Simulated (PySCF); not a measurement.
B(H)3(SMe2) cation (C₂H₉BS), SMILES B.CSC (of its parts, which are bonded in the computed structure), charge +1, multiplicity 2. Atoms are numbered in the order given.

```xyz
13

B      1.5095     0.3356     0.8587
H      2.3178    -0.5377     0.9188
H      1.8030     1.5341     0.5380
H      1.5478     1.2397     1.7676
C     -0.0255    -1.4268    -0.9079
S     -0.2256    -0.1520     0.3807
C     -0.9987     1.2571    -0.4802
H      0.5468    -1.0241    -1.7535
H     -1.0339    -1.7369    -1.2108
H      0.5017    -2.2671    -0.4367
H     -0.4059     1.5384    -1.3602
H     -1.0573     2.0818     0.2431
H     -2.0123     0.9440    -0.7630
```
Charge +1, spin multiplicity 2.

Geometry optimised at B3LYP-D3(BJ)/def2-SVP. The spin state was assumed, not searched. The isomer is the one that the SMILES or the coordinates give; other isomers of the formula were not compared.

Two levels are set side by side: PBE/pcH-1 (PySCF) and PBE0/pcH-1 (PySCF). Contact hyperfine couplings, same geometry. Differences are taken from unrounded values.

```json
[
 {"quantity": "A(iso) of 11B, atom B1 (MHz)", "PBE": "-0.5"},
 {"quantity": "A(iso) of 1H, atom H2 (MHz)", "PBE": "-33.0"},
 {"quantity": "A(iso) of 1H, atom H3 (MHz)", "PBE": "474.3"},
 {"quantity": "A(iso) of 1H, atom H4 (MHz)", "PBE": "486.9"},
 {"quantity": "A(iso) of 13C, atom C5 (MHz)", "PBE": "11.5"},
 {"quantity": "A(iso) of 33S, atom S6 (MHz)", "PBE": "31.6"},
 {"quantity": "A(iso) of 13C, atom C7 (MHz)", "PBE": "11.2"},
 {"quantity": "A(iso) of 1H, atom H8 (MHz)", "PBE": "8.0"},
 {"quantity": "A(iso) of 1H, atom H9 (MHz)", "PBE": "-2.8"},
 {"quantity": "A(iso) of 1H, atom H10 (MHz)", "PBE": "-1.2"},
 {"quantity": "A(iso) of 1H, atom H11 (MHz)", "PBE": "3.6"},
 {"quantity": "A(iso) of 1H, atom H12 (MHz)", "PBE": "-0.8"},
 {"quantity": "A(iso) of 1H, atom H13 (MHz)", "PBE": "-1.2"}
]
```

Problem. These are the PBE values. What does PBE0 give? (Estimate from the structure and the level; the computed values follow.)

Solution. 
```json
[
 {"quantity": "A(iso) of 11B, atom B1 (MHz)", "PBE0": "-5.2", "PBE minus PBE0": "4.7"},
 {"quantity": "A(iso) of 1H, atom H2 (MHz)", "PBE0": "-37.3", "PBE minus PBE0": "4.3"},
 {"quantity": "A(iso) of 1H, atom H3 (MHz)", "PBE0": "490.6", "PBE minus PBE0": "-16.3"},
 {"quantity": "A(iso) of 1H, atom H4 (MHz)", "PBE0": "514.2", "PBE minus PBE0": "-27.3"},
 {"quantity": "A(iso) of 13C, atom C5 (MHz)", "PBE0": "10.0", "PBE minus PBE0": "1.5"},
 {"quantity": "A(iso) of 33S, atom S6 (MHz)", "PBE0": "23.2", "PBE minus PBE0": "8.4"},
 {"quantity": "A(iso) of 13C, atom C7 (MHz)", "PBE0": "10.0", "PBE minus PBE0": "1.2"},
 {"quantity": "A(iso) of 1H, atom H8 (MHz)", "PBE0": "4.7", "PBE minus PBE0": "3.4"},
 {"quantity": "A(iso) of 1H, atom H9 (MHz)", "PBE0": "-2.7", "PBE minus PBE0": "-0.1"},
 {"quantity": "A(iso) of 1H, atom H10 (MHz)", "PBE0": "-1.3", "PBE minus PBE0": "0.2"},
 {"quantity": "A(iso) of 1H, atom H11 (MHz)", "PBE0": "1.3", "PBE minus PBE0": "2.3"},
 {"quantity": "A(iso) of 1H, atom H12 (MHz)", "PBE0": "-1.0", "PBE minus PBE0": "0.2"},
 {"quantity": "A(iso) of 1H, atom H13 (MHz)", "PBE0": "-1.0", "PBE minus PBE0": "-0.3"}
]
```

Rough cost on one machine, each run with all the roots and properties that it gave: PBE0 against PBE within a factor of 2.
